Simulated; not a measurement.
Species: Ra II. Configuration: [Hg] 6p5 7s1 6d1 (not the ground configuration). Method: Dirac Kohn-Sham, BP86, spin-unpolarised, spherical densities, point nucleus; open shells fill j = l - 1/2 first; computed with a radial shooting solver on a logarithmic mesh with Libxc functionals.

Spin-orbit splittings of the eigenvalues, e(l+1/2) - e(l-1/2), with zeta = 2 splitting/(2l+1) and mean radii in bohr:

| shell | occ. | splitting (eV) | zeta (eV) | <r> j=l-1/2 | <r> j=l+1/2 |
|---|---|---|---|---|---|
| 2p | 6 | 3078 | 2052 | 0.04920 | 0.05889 |
| 3p | 6 | 700.6 | 467.1 | 0.1480 | 0.1655 |
| 3d | 10 | 145.2 | 58.07 | 0.1431 | 0.1484 |
| 4p | 6 | 178.3 | 118.9 | 0.3429 | 0.3786 |
| 4d | 10 | 33.10 | 13.24 | 0.3779 | 0.3888 |
| 4f | 14 | 8.231 | 2.352 | 0.3850 | 0.3906 |
| 5p | 6 | 39.15 | 26.10 | 0.7679 | 0.8491 |
| 5d | 10 | 5.563 | 2.225 | 0.9779 | 1.009 |
| 6p | 5 | 5.913 | 3.942 | 1.886 | 2.126 |
| 6d | 1 | 0.3923 | 0.1569 | 3.288 | 3.416 |

The calculation behind this took 0.24 s of wall time on one thread (processor not recorded).
